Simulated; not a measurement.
All-electron atom: Rf in [Hg] 5f14 6p5 6d2 7s2 7p1 (not the ground configuration). Calculated with a radial shooting solver on a logarithmic mesh with Libxc functionals: scalar-relativistic Kohn-Sham, PBE, spin-polarised, spherical densities, finite nucleus; open shells are filled with parallel spins first (spin-orbit coupling, left out, can overturn this in heavy ions); Fermi nuclear charge, rms radius 5.95 fm (estimated from 0.836 A^(1/3) + 0.57 fm).

X-ray form factor f0, the Fourier transform of the density (f0(0) = 104):

| sin(theta)/lambda (1/angstrom) | f0 (electrons) |
|---|---|
| 0.05 | 102.296 |
| 0.1 | 98.361 |
| 0.15 | 93.725 |
| 0.2 | 88.973 |
| 0.25 | 84.244 |
| 0.3 | 79.608 |
| 0.4 | 70.928 |
| 0.5 | 63.419 |
| 0.6 | 57.163 |
| 0.8 | 47.660 |
| 1 | 40.871 |
| 1.25 | 34.587 |
| 1.5 | 29.600 |
| 2 | 21.761 |

The run behind this took 0.44 s of wall time on one thread (processor not recorded).
